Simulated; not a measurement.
Calculated with an electronic-structure code (gas phase, PBE0-D4/def2-TZVP geometries, no zero-point term in ΔE). CCSD(T)/CBS adds triple-zeta CCSD(T) − MP2 to the extrapolated MP2 energy (def2 sets, frozen cores). This one scheme is used for every species. DFT in def2-TZVPP. HSE06 is defined as in plane-wave codes. Each species was taken in one conformer, which may not be the lowest.

Consider the ligand exchange at a B–O bond: `O=CB(O)O` + NH₃ → `NB(O)C=O` + H₂O.

`O=CB(O)O`:

Z-matrix (Å, degrees):
```
C
B 1 1.606
O 1 1.212 2 119.0
H 1 1.111 2 121.6 3 180.0
O 2 1.351 1 117.5 3 0.0
O 2 1.352 1 119.6 3 -180.0
H 5 0.966 2 109.6 1 0.0
H 6 0.962 2 113.2 1 180.0
```

NH₃:

Z-matrix (Å, degrees):
```
N
H 1 1.013
H 1 1.013 2 107.1
H 1 1.013 2 107.1 3 -114.5
```

`NB(O)C=O`:

Z-matrix (Å, degrees):
```
N
B 1 1.394
H 1 1.004 2 126.7
H 1 1.007 2 118.4 3 180.0
O 2 1.366 1 127.1 3 -0.0
C 2 1.605 1 116.4 3 180.0
H 5 0.959 2 115.3 1 -0.0
O 6 1.211 2 121.9 1 0.1
H 6 1.115 2 119.0 1 -179.9
```

H₂O:

Z-matrix (Å, degrees):
```
O
H 1 0.960
H 1 0.960 2 105.1
```

| level | ΔE (kJ/mol) | difference from CCSD(T)/CBS |
| --- | --- | --- |
| B97M-V | 34.7 | 7.7 |
| HSE06-D4 | 26.7 | -0.3 |
| CAM-B3LYP-D4 | 29.7 | 2.7 |
| B2PLYP | 30.5 | 3.5 |
| BLYP | 30.9 | 3.9 |
| r2SCAN0 | 29.8 | 2.8 |
| RPA@PBE/def2-TZVPP | 31.5 | 4.5 |
| MP2/def2-SVP | 39.5 | 12.5 |
| HF/def2-TZVPP | 34.8 | 7.8 |
| MP2/def2-QZVPP | 26.5 | -0.5 |
| CCSD(T)/CBS | 27.0 | 0 |

Largest T1 diagnostic among the species: 0.015.

At CCSD(T), def2-SVP lies +13.0 kJ/mol from the extrapolated value and def2-TZVPP +3.4 kJ/mol. In def2-TZVPP, CCSD(T) changes the Hartree–Fock value by −4.4 kJ/mol (the triples alone add −0.1 kJ/mol) and MP2 changes it by −6.2 kJ/mol.

CCSD(T)/CBS has its own doubt, a few kJ/mol and more with outer-core shells, so smaller differences from it don't rank the levels.

Wall-clock times of runs on species here (3 to 9 atoms): PBE0-D4/def2-TZVPP single point (4 runs), 0.2 to 3.2 s each; B3LYP-D4/def2-TZVPP single point (4 runs), 0.25 to 4.1 s each; PBE0-D4/def2-TZVP relaxation (4 runs), 0.8 to 27 s each; PBE0-D4/def2-TZVP vibrational analysis (4 runs), 0.8 s to 2.1 min each. They ran on 2 to 4 threads of AMD EPYC 7R13 or Intel Xeon 6975P-C (where recorded). Some hosts were shared, and the program was a development build.
